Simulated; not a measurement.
Program: an electronic-structure code. Geometries: PBE0-D4/def2-TZVP. ΔE: electronic, gas phase. CBS: MP2 limit from def2 TZ/QZ plus the TZ coupled-cluster correction, frozen cores. For Ga outer-core shells are correlated without core-valence functions, which leaves a few kJ/mol of doubt a bond. Scalar relativity is left out up to krypton. Each species was taken in one conformer, which may not be the lowest.

`NC[SiH2][AlH2]` + `[OH][GaH2]` → `[AlH2][O][GaH2]` + `NC[SiH3]`  (cleavage of the Al–Si bond)

`NC[SiH2][AlH2]`:

Z-matrix (Å, degrees):
```
C
Si 1 1.893
N 1 1.456 2 111.4
H 1 1.103 2 108.4 3 127.3
H 1 1.096 2 107.1 3 -118.9
Al 2 2.458 1 113.5 3 -178.4
H 2 1.498 1 107.8 3 -57.3
H 2 1.493 1 109.6 3 57.5
H 3 1.013 1 111.3 2 177.1
H 3 1.012 1 111.0 2 57.8
H 6 1.592 2 121.3 1 0.4
H 6 1.590 2 120.5 1 -179.7
```

`[OH][GaH2]`:

```xyz
5

O     0.230    1.239   -0.200
Ga   -0.286   -0.467   -0.052
H     1.044    1.443    0.263
H     0.619   -1.423    0.795
H    -1.607   -0.792   -0.806
```

`[AlH2][O][GaH2]`:

Cartesian coordinates in Å:
```
Al 1.276 1.068 0.305
O 0.013 0.010 0.005
Ga -1.321 -1.106 -0.315
H 2.534 1.043 -0.657
H 1.165 2.054 1.539
H -2.448 -0.567 -1.251
H -1.220 -2.503 0.374
```

`NC[SiH3]`:

```xyz
10

N    -0.712    0.114   -1.331
C    -0.442    0.557    0.032
Si    0.701   -0.666    0.895
H     0.139    0.090   -1.878
H    -1.351    0.743   -1.802
H    -1.383    0.566    0.593
H    -0.023    1.572    0.117
H     1.938   -0.843    0.084
H     0.045   -1.989    1.054
H     1.087   -0.144    2.235
```

```
          species  CCSD/CBS(def2) energy (Eh)
 `NC[SiH2][AlH2]`                  -628.60207
     `[OH][GaH2]`                 -2000.91218
`[AlH2][O][GaH2]`                 -2243.56739
       `NC[SiH3]`                  -386.00718
```

Q: Work out ΔE.

A: ΔE = (-2243.56739) + (-386.00718) − (-628.60207) − (-2000.91218) = -0.06032 Eh = -37.9 kcal/mol. CCSD(T)/CBS gives -37.1 kcal/mol.

Largest T1 diagnostic among the species: 0.015.

From PBE to PBE0 (25 % exact exchange), in def2-TZVPP and without D4, ΔE moves by −1.8 kcal/mol. In def2-TZVPP, CCSD(T) changes the Hartree–Fock value by +5.2 kcal/mol (the triples alone add +0.7 kcal/mol) and MP2 changes it by +2.8 kcal/mol.

Wall times of runs on species here (5 to 12 atoms): PBE0-D4/def2-TZVPP single point (4 runs), 1.9 to 2.3 s each on 2 to 4 threads; PBE0-D4/def2-TZVP relaxation (4 runs), 13 to 27 s each on 2 to 4 threads; CCSD(T)/def2-TZVPP single point (4 runs), 14 to 70 s each on 2 to 4 threads; PBE0-D4/def2-TZVP vibrational analysis (3 runs), 65 to 81 s each on 2 threads. The processor was Arm Neoverse V2 (where recorded). Some hosts were shared with other jobs. The program was a development build.
